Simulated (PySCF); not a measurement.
Al(F)2(Cl)(SH2) (AlClF2H2S), SMILES S.[Al]([F])([Cl])[F] (of its parts, which are bonded in the computed structure), neutral, multiplicity 1.

Geometry: PBE0-D3(BJ)/def2-SVP. The structure was generated by enumeration; whether it is a known compound was not checked.

Calculation: PBE0-D3(BJ)/def2-SVP (PySCF).

Frequencies are harmonic and unscaled.

List the normal modes with their intensities. (An estimate is asked for; the answer gives what the named calculation found.)


```csv
mode,ν (cm⁻¹),IR (km/mol),Raman (Å⁴/amu),depolarisation,moving atoms (share of kinetic energy)
1,59,19.1,0.7,0.75,H 92 %
2,98,0.0,0.2,0.68,"Cl 35 %, S 33 %, F 21 %"
3,113,2.7,0.1,0.75,"F 68 %, S 18 %"
4,184,13.6,1.2,0.74,"F 54 %, Cl 22 %, Al 19 %"
5,206,15.2,1.3,0.34,"S 55 %, F 34 %"
6,228,30.3,0.8,0.50,"F 70 %, Cl 17 %"
7,317,153.2,0.9,0.18,"Al 71 %, F 16 %, S 9 %"
8,455,42.0,5.0,0.59,"H 84 %, S 9 %"
9,469,36.4,8.2,0.42,"H 42 %, Cl 33 %, Al 14 %, F 9 %"
10,534,62.1,5.0,0.57,"H 51 %, F 20 %, Al 15 %, Cl 11 %"
11,813,139.9,1.6,0.08,"F 55 %, Al 42 %"
12,938,115.9,0.2,0.55,"Al 52 %, F 48 %"
13,1176,0.2,16.6,0.74,H 97 %
14,2700,19.2,106.5,0.11,H 97 %
15,2722,19.0,66.7,0.75,H 97 %
```
